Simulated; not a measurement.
Reactions of `[AlH2][CH2]CBr`.

Computed with an electronic-structure code on PBE0-D4/def2-TZVP structures; ΔE is electronic, products minus reactants. CCSD(T)/CBS adds triple-zeta CCSD(T) − MP2 to the extrapolated MP2 energy (def2 sets, frozen cores). This one scheme is used for every species, atoms too. Functionals use def2-TZVPP. No spin–orbit coupling; open shells (•) take unrestricted orbitals. Spin–orbit coupling would lower the free atoms: a little for Al, C; clearly for Br. Bonds to Br, Ge are less sure, by a few kJ/mol each and by 10 to 20 or more in all where they break to atoms, as the def2 sets lack core-valence functions. Scalar relativity is left out up to krypton. One conformer a species, not always the lowest.

```tsv
reaction	MP2/CBS(def2) (kJ/mol)	HF/CBS(def2) (kJ/mol)	ωB97X-V (kJ/mol)
`[AlH2][CH2]CBr` → Al• + Br• + 2 C• + 6 H•	3296	2443	3266
`[AlH2][CH2]CBr` + H₂ → `C[CH2][AlH2]` + HBr	-52	-79	-62
`[AlH2][CH2]CBr` + HBr → `BrCBr` + `[CH3][AlH2]`	25	29	26
`[AlH2][CH2]CBr` + H–F → `[F][AlH2]` + `CCBr`	-199	-223	-202
`[AlH2][CH2]CBr` + `CNC` → `CN(C)[CH2][AlH2]` + `CBr`	34	39	30
`[AlH2][CH2]CBr` + `N[SiH2][GeH3]` → `[AlH2][NH][SiH2][GeH3]` + `CCBr`	-122	-127	-119
`[AlH2][CH2]CBr` + `CCNC` → `CC[N](C)[AlH2]` + `CCBr`	-105	-95	-101
`[AlH2][CH2]CBr` + `[CH3][GeH3]` → `[CH3][GeH2][CH2]Br` + `[CH3][AlH2]`	-33	-22	-28
`[AlH2][CH2]CBr` + H₂ → `CCBr` + `[AlH3]`	-19	-55	-30
`[AlH2][CH2]CBr` + HBr → `BrCCBr` + `[AlH3]`	44	37	44
```

(1) Give the CCSD(T)/CBS values in the same order. (Best estimate.)

Largest T1 diagnostic: 0.018, for Al•.

Answers

(1) Computed: 3268, -58, 28, -198, 33, -121, -103, -31, -25, 45 kJ/mol.

Wall times of runs on species here (2 to 15 atoms): PBE0-D4/def2-TZVPP single point (20 runs), 0.05 to 7.5 s each; PBE0-D4/def2-TZVP vibrational analysis (17 runs), 0.15 s to 5.3 min each. They ran on 2 to 4 threads of various AMD EPYC, Arm Neoverse and Intel Xeon processors (where recorded). Some hosts were shared with other jobs. The program was a development build.
